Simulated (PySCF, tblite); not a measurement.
Isomers of C4H11NSi. Computed values, GFN2-xTB/tblite, gas phase, harmonic and unscaled. The method is semi-empirical: single wavenumbers can be off by several per cent or more. Modes of hydrogen on silicon can be 10 to 20 % off. One conformer each.

Electronic energies: PBE0-D3(BJ)/def2-SVP at its own geometries (PySCF, gas phase).

```
            SMILES  electronic energy, lowest = 0 (kJ/mol)
      CN[SiH]1CCC1                                    29.7
   CN([SiH3])C1CC1                                   121.5
CN[C@@H]1CC[SiH2]1                                   132.4
     CN1CCC[SiH2]1                                     0.0
    CN(C)[SiH]1CC1                                   126.1
```

Problem. How do GFN2-xTB zero-point energies change the relative energies?

Solution. 
```json
{"SMILES": "CN1CCC[SiH2]1", "ZPE (kJ/mol)": "374.2", "of it from modes above 1550 cm⁻¹": "185.3", "electronic (kJ/mol)": "0.0", "with ZPE, lowest = 0 (kJ/mol)": "0.0", "lowest mode (cm⁻¹)": "99", "rings": "1"}
{"SMILES": "CN[SiH]1CCC1", "ZPE (kJ/mol)": "377.4", "of it from modes above 1550 cm⁻¹": "194.7", "electronic (kJ/mol)": "29.7", "with ZPE, lowest = 0 (kJ/mol)": "32.9", "lowest mode (cm⁻¹)": "55", "rings": "1"}
{"SMILES": "CN([SiH3])C1CC1", "ZPE (kJ/mol)": "362.6", "of it from modes above 1550 cm⁻¹": "184.7", "electronic (kJ/mol)": "121.5", "with ZPE, lowest = 0 (kJ/mol)": "109.9", "lowest mode (cm⁻¹)": "85", "rings": "1"}
{"SMILES": "CN(C)[SiH]1CC1", "ZPE (kJ/mol)": "373.4", "of it from modes above 1550 cm⁻¹": "193.3", "electronic (kJ/mol)": "126.1", "with ZPE, lowest = 0 (kJ/mol)": "125.4", "lowest mode (cm⁻¹)": "45", "rings": "1"}
{"SMILES": "CN[C@@H]1CC[SiH2]1", "ZPE (kJ/mol)": "370.6", "of it from modes above 1550 cm⁻¹": "188.1", "electronic (kJ/mol)": "132.4", "with ZPE, lowest = 0 (kJ/mol)": "128.9", "lowest mode (cm⁻¹)": "23", "rings": "1"}
```

The zero-point energies span 14.8 kJ/mol, from `CN([SiH3])C1CC1` to `CN[SiH]1CCC1`. The order is unchanged.

Problem. And how do the electronic energies of GFN2-xTB itself compare?

Solution. `CN1CCC[SiH2]1` 0.0; `CN[SiH]1CCC1` 109.9; `CN([SiH3])C1CC1` 66.4; `CN(C)[SiH]1CC1` 187.9; `CN[C@@H]1CC[SiH2]1` 175.0 kJ/mol, lowest = 0. Against the energies above, taken from the same isomer `CN1CCC[SiH2]1`, the largest difference is 80.2 kJ/mol. The two levels were optimised apart and needn't hold the same conformer.

Problem. What do entropy and thermal enthalpy add at 298.15 K and 1 bar (rigid rotor, harmonic oscillator, one conformer each)?

Solution. 
```
         SMILES  point group  symmetry number  S (J/(mol K))  H − H(0) (kJ/mol)  ZPE + H − H(0) − TS (kJ/mol)
  CN1CCC[SiH2]1           C1                1          350.7              22.32                         291.9
   CN[SiH]1CCC1           C1                1          371.5              24.19                         290.9
CN([SiH3])C1CC1           C1                1          366.8              24.20                         277.4
 CN(C)[SiH]1CC1           Cs                1          375.6              25.12                         286.5
```

Not tabulated: `CN[C@@H]1CC[SiH2]1` (lowest mode only 23 cm⁻¹).

Wall time of the runs with 17 atoms in the input, where recorded: PBE0-D3(BJ)/def2-SVP geometry optimisation in PySCF (5 runs), 28 s to 3 min each. They ran on one thread of various AMD EPYC, Arm Neoverse and Intel Xeon processors (where recorded). Each time covers all that its run computed. Some hosts were shared with other jobs, which can slow a run.
